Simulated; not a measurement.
Results of a calculation; reference values are marked as such.
Polarisability of neutral francium, [Rn] 7s1, at imaginary frequency. Code: a radial shooting solver on a logarithmic mesh with Libxc functionals. Model: non-relativistic Kohn-Sham, LB94 model potential, spin-polarised, spherical densities, point nucleus; open shells are filled with parallel spins first (spin-orbit coupling, left out, can overturn this in heavy ions); relativity is left out, which matters for an element this heavy. Response by self-consistent Sternheimer equations with the Hartree and adiabatic LDA kernel.

w (hartree)  alpha1(iw) (bohr^3)  alpha2(iw) (bohr^5)
0.00266                    323.2                22900
0.0143                     306.8                14620
0.0360                     240.2                 7152
0.0697                     145.6                 4298
0.118                      79.70                 2608
0.186                      46.34                 1487
0.280                      29.80                824.8
0.413                      20.26                458.9
0.605                      13.62                255.9
0.892                      8.614                139.1
1.35                       5.034                70.72
2.12                       2.706                32.16
3.59                       1.286                12.38
6.94                      0.4726                3.632
17.5                      0.1090               0.6153

Static values: alpha1 = 323.8 bohr^3 (47.99 angstrom^3; uncoupled 403.4), alpha2 = 23460 bohr^5, alpha3 = 321500 bohr^7. C6 = 5246, C8 = 1050000, triple-dipole C9 = 1196000 atomic units. One-pole (London) frequency 4 C6 / (3 alpha1^2) = 0.067 hartree, against 0.158 for minus the highest occupied eigenvalue. Recommended static value: 317.8 bohr^3 (Schwerdtfeger and Nagle, 2023 table).

Time and hardware: the run behind this took 1.8 s of wall time on one thread (processor not recorded).
